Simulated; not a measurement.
A set of 12 reactions (carbene extrusion), with CCSD(T)/CBS values in kJ/mol:

| reaction | ΔE |
| --- | --- |
| `C=C[SiH2][SiH2]C` → `C=C[SiH2][SiH3]` + `[CH2]` (triplet) | 473.6 |
| `C[S][Ge]([F])([F])[F]` → `[CH2]` (triplet) + `[F][Ge]([F])([F])[SH]` | 429.0 |
| `N[SiH2]CS` → `[CH2]` (triplet) + `N[SiH2]S` | 360.0 |
| `CNB[SiH2]C` → `CNB[SiH3]` + `[CH2]` (triplet) | 471.7 |
| `C/N=C(\C)NC` → `[CH2]` (triplet) + `C/N=C(\C)N` | 411.7 |
| `CS[SiH](F)F` → `[CH2]` (triplet) + `F[SiH](F)S` | 424.8 |
| `N[CH2][Al]([OH])[SH]` → `[CH2]` (triplet) + `[NH2][Al]([OH])[SH]` | 283.8 |
| `C[SiH](N)I` → `[CH2]` (triplet) + `N[SiH2]I` | 488.3 |
| `F[CH2][GaH][SiH3]` → `[CH2]` (triplet) + `[F][GaH][SiH3]` | 253.1 |
| `CCC(CC)(CC)CC` → `CCC(C)(CC)CC` + `[CH2]` (triplet) | 432.3 |
| `CCCCCCCC(C)=O` → `CCCCCCCC=O` + `[CH2]` (triplet) | 465.5 |
| `BC[SiH](N)F` → `B[SiH](N)F` + `[CH2]` (triplet) | 532.3 |

Gas-phase electronic energies from the program, PBE0-D4/def2-TZVP geometries. CBS: MP2 limit from def2 TZ/QZ plus the TZ coupled-cluster correction, frozen cores. This one scheme is used for every species. Double bonds are as drawn, so ΔE can hold a change between cis and trans. DFT in def2-TZVPP. B3LYP here is the variant with VWN-RPA as its local correlation; programs differ in this. Triplets are unrestricted, without spin–orbit coupling. def2 core potentials past Kr. For Ga, Ge, I outer-core shells are correlated without core-valence functions, which leaves a few kJ/mol of doubt a bond. Scalar relativity is left out up to krypton. One conformer a species, not always the lowest.

Task: Give the mean, mean absolute and largest difference (level minus CCSD(T)/CBS, kJ/mol) for: PBE-D4, r2SCAN-D4, PBE0-D4, B3LYP-D4, ωB97M-V, PBE0, B3LYP, MP2/def2-TZVPP, CCSD/def2-TZVPP, HF/def2-QZVPP, MP2/def2-QZVPP, SCS-MP2/def2-QZVPP, HF/CBS(def2), CCSD/CBS(def2). (An estimate is asked.)

Result: the program gave:
```json
{"level": "PBE-D4", "mean": "8.5", "mean absolute": "8.5", "largest": "25.8"}
{"level": "r2SCAN-D4", "mean": "-21.6", "mean absolute": "21.6", "largest": "-25.2"}
{"level": "PBE0-D4", "mean": "-1.0", "mean absolute": "3.0", "largest": "8.9"}
{"level": "B3LYP-D4", "mean": "-6.6", "mean absolute": "6.6", "largest": "-9.7"}
{"level": "ωB97M-V", "mean": "3.9", "mean absolute": "3.9", "largest": "8.7"}
{"level": "PBE0", "mean": "-7.5", "mean absolute": "8.1", "largest": "-13.0"}
{"level": "B3LYP", "mean": "-18.4", "mean absolute": "18.4", "largest": "-25.4"}
{"level": "MP2/def2-TZVPP", "mean": "1.1", "mean absolute": "3.1", "largest": "-8.9"}
{"level": "CCSD/def2-TZVPP", "mean": "-24.0", "mean absolute": "24.0", "largest": "-26.6"}
{"level": "HF/def2-QZVPP", "mean": "-152.7", "mean absolute": "152.7", "largest": "-156.9"}
{"level": "MP2/def2-QZVPP", "mean": "7.9", "mean absolute": "8.4", "largest": "15.3"}
{"level": "SCS-MP2/def2-QZVPP", "mean": "8.4", "mean absolute": "8.4", "largest": "11.0"}
{"level": "HF/CBS(def2)", "mean": "-152.7", "mean absolute": "152.7", "largest": "-157.1"}
{"level": "CCSD/CBS(def2)", "mean": "-12.1", "mean absolute": "12.1", "largest": "-13.6"}
```

The largest T1 diagnostic in the set is 0.014, for `[F][GaH][SiH3]` (customary mark 0.02).

CCSD(T)/CBS is a level of theory with its own doubt, and the functionals carry their triple-zeta basis error, so these figures describe this set and don't rank the functionals.

Wall-clock times of runs on species here (3 to 29 atoms): PBE-D4/def2-TZVPP single point (25 runs), 0.5 to 7 s each on 2 to 6 threads, plus one NVIDIA H100 GPU for 4 of the runs; r2SCAN-D4/def2-TZVPP single point (25 runs), 0.91 to 9 s each on 2 to 6 threads, plus one NVIDIA H100 GPU for 4 of the runs; CCSD(T)/def2-QZVPP single point, 5.5 s on 2 threads; wB97M-V/def2-TZVPP single point (25 runs), 1.6 to 18 s each on 2 to 6 threads, plus one NVIDIA H100 GPU for 4 of the runs; PBE0-D4/def2-TZVP relaxation (25 runs), 2.4 to 69 s each on 2 to 6 threads, plus one NVIDIA H100 GPU for 4 of the runs; PBE0-D4/def2-TZVP vibrational analysis (19 runs), 1.9 s to 3.5 min each on 2 to 4 threads. They ran on various AMD EPYC, Arm Neoverse and Intel Xeon processors (where recorded). Some hosts and some GPUs were shared, and the program was a development build.
